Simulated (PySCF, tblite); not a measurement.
Isomers of C3H7O2Si (doublet state), one GFN2-xTB conformer each. Single-point energies are computed at B3LYP/pcH-1 (PySCF, gas phase, no added dispersion term), electronic only. GFN2-xTB treats the open shell by occupation alone, and not every SCF solution was tested for stability.

```json
{"SMILES": "C=C[Si](O)OC", "GFN2-xTB relative energy (kcal/mol)": "0.0"}
{"SMILES": "C=[C][Si@@H](O)OC", "GFN2-xTB relative energy (kcal/mol)": "7.1"}
```

Conformers: `[CH2:1]=[CH:2][Si:3]([OH:4])[O:5][CH3:6]` (doublet state) with C1–C2–Si3–O4 21°, C2–Si3–O4–H 105°, C2–Si3–O5–C6 48°; `[CH2:1]=[C:2][Si@@H:3]([OH:4])[O:5][CH3:6]` (doublet state) with C1–C2–Si3–O4 126°, C2–Si3–O4–H 84°, C2–Si3–O5–C6 58°.

What does B3LYP/pcH-1 give for the same structures?

```json
{"SMILES": "C=C[Si](O)OC", "B3LYP/pcH-1 E (Eh)": "-558.50844", "B3LYP/pcH-1 (kcal/mol)": "0.0", "GFN2-xTB (kcal/mol)": "0.0", "point group": "C1"}
{"SMILES": "C=[C][Si@@H](O)OC", "B3LYP/pcH-1 E (Eh)": "-558.49386", "B3LYP/pcH-1 (kcal/mol)": "9.1", "GFN2-xTB (kcal/mol)": "7.1", "point group": "C1"}
```

Both levels put the same isomer lowest. 

What happens when harmonic zero-point energies from GFN2-xTB frequencies are added?

```tsv
SMILES	ZPE (kcal/mol)	electronic (kcal/mol)	with ZPE (kcal/mol)
C=C[Si](O)OC	60.0	0.0	0.0
C=[C][Si@@H](O)OC	57.0	9.1	6.2
```

The zero-point energies span 3.0 kcal/mol. The order is unchanged.

Wall time of the runs with 13 atoms in the input: PySCF (2 runs), 53 to 95 s each. They ran on one thread of AMD EPYC or Arm Neoverse V1. The times give a sense of scale. The hosts were shared with other jobs.
